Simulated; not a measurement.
Excited configurations of Db IV: one electron is placed in a higher orbital outside [Rn] 5f14 6d1. The ground configuration is [Rn] 5f14 6d2. Calculated with a radial shooting solver on a logarithmic mesh with Libxc functionals: scalar-relativistic Kohn-Sham, PBE, spin-polarised, spherical densities, finite nucleus; open shells are filled with parallel spins first (spin-orbit coupling, left out, can overturn this in heavy ions); Fermi nuclear charge, rms radius 5.96 fm (estimated from 0.836 A^(1/3) + 0.57 fm). Excitation = E - E(ground); binding = E(ion) - E, where the ion is the core of charge +4; n* = 4/sqrt(2 binding) in atomic units, and the quantum defect is n - n*.

outer orbital,excitation (eV),binding (eV),n*,eigenvalue (eV)
6f,18.591,14.587,3.863,-12.177
7s,-0.906,34.084,2.527,-30.124
7p,8.675,24.504,2.981,-21.522
7d,17.156,16.022,3.686,-14.096
7f,23.586,9.592,4.764,-8.372

The Delta-SCF ionisation energy is 33.178 eV (NIST Atomic Spectra Database: 33 eV, theoretical). Self-interaction in the functional shifts the binding energies and quantum defects, so they are the method's values and not measured ones. Open shells are spherical and high-spin; term and fine-structure splittings are not resolved. Spin-orbit splitting is averaged out at the scalar-relativistic level. A negative excitation energy means that this level of theory puts the configuration below the NIST ground configuration.

Cost: 7 timed runs behind this took 0.29 to 0.45 s of wall time each (median 0.39 s), on one thread (processor not recorded).
